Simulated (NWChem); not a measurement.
|  | SMILES | formula | geometry optimised at |
|---|---|---|---|
| A | F[Si@@H](C)[SiH](Cl)Cl | CH5Cl2FSi2 | PBE0/def2-SVP |
| B | N#CC[Si@@H](O)Cl | C2H4ClNOSi | B3LYP/6-31G* (spherical d) |
| C | FC[Si@H](Cl)[SiH2]Cl | CH5Cl2FSi2 | PBE0/def2-SVP |
| D | F[SiH2]C[SiH](Cl)Cl | CH5Cl2FSi2 | PBE0/def2-SVP |

Q: Rank by dipole moment, lowest first, as NWChem gives it at Hartree-Fock/def2-TZVP. Flexible species stand in one conformer each, which need not be the lowest.

A: D (0.69 D), C (2.64 D), A (3.19 D), B (3.48 D)
